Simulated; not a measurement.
Calculated with an electronic-structure code (gas phase, PBE0-D4/def2-TZVP geometries, no zero-point term in ΔE). CCSD(T)/CBS adds triple-zeta CCSD(T) − MP2 to the extrapolated MP2 energy (def2 sets, frozen cores). This one scheme is used for every species. DFT in def2-TZVPP. B3LYP here is the variant with VWN-RPA as its local correlation; programs differ in this. One conformer a species, not always the lowest.

`[CH3][AlH][O][SiH2][SiH3]` + `C#CO` → `C#C[O][AlH][CH3]` + `O[SiH2][SiH3]`  (ligand exchange at the Al–O bond)

(1) Is it downhill or uphill in electronic energy at CCSD(T)/CBS, and by how much? (An estimate is asked.)

(2) What do these levels give: PBE-D4, r2SCAN-D4, PBE0-D4, B3LYP-D4, B2PLYP, PBE, B3LYP, SCS-MP2/def2-TZVPP, CCSD/def2-TZVPP, CCSD(T)/def2-TZVPP, HF/def2-QZVPP, MP2/def2-QZVPP? (Estimate.)

Largest T1 diagnostic among the species: 0.013.

Results:

(1) The calculation gave: Uphill: ΔE = +6.2 kJ/mol.

(2) The calculation gave: PBE-D4 2.5, r2SCAN-D4 3.1, PBE0-D4 4.8, B3LYP-D4 5.7, B2PLYP 2.5, PBE -1.1, B3LYP 0.2, SCS-MP2/def2-TZVPP 6.0, CCSD/def2-TZVPP 7.5, CCSD(T)/def2-TZVPP 7.2, HF/def2-QZVPP 5.6, MP2/def2-QZVPP 4.5 kJ/mol.

The D4 term adds +5.5 kJ/mol with B3LYP and +3.4 kJ/mol with PBE0; it sums over pairs of atoms, weighted by their polarisabilities, and B3LYP, whose exchange is more repulsive, gets the larger term.

Wall times of runs on species here (5 to 14 atoms): PBE-D4/def2-TZVPP single point (4 runs), 0.5 to 4.3 s each on 2 to 4 threads; CCSD(T)/def2-TZVPP single point (4 runs), 2.4 s to 18 min each on 2 to 4 threads, plus one NVIDIA H100 GPU for one of the runs. They ran on various AMD EPYC and Arm Neoverse processors. The hosts and some GPUs were shared, so the times are rough. The program was a development build.
